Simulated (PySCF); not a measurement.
The numbers are results of PBE-D3(BJ)/def2-TZVP // PBE0-D3(BJ)/def2-SVP (PySCF 2.14.0), not measurements. All species are isolated molecules in the gas phase. One relaxed conformer stands for a flexible species; it need not be the lowest. Excitations are Tamm–Dancoff values on a coarser integration grid. The basis has no diffuse functions, so Rydberg states are missing or too high.

Reference species (SMILES): `c1coc(-c2cccs2)c1` (O–C–C–S torsion 180°) (neutral, multiplicity 1).

```json
{
  "hole reorganisation energy (four-point)": "0.284 eV",
  "HOMO–LUMO gap": "3.05 eV",
  "T1 excitation (TDA)": "2.67 eV",
  "HOMO": "-4.95 eV"
}
```

Changed species: `c1c[nH]c(-c2cccs2)c1` (N–C–C–S torsion 0°) (E = [NH]; the reference has E = O).

**Question.** What does the change do to the hole reorganisation energy (four-point), HOMO–LUMO gap, T1 excitation (TDA) and HOMO?

**Answer.** the hole reorganisation energy (four-point) hardly moves; the HOMO–LUMO gap falls by 0.05 eV, to 3.00 eV; the T1 excitation (TDA) falls by 0.02 eV, to 2.65 eV; the HOMO rises by 0.28 eV, to -4.67 eV.
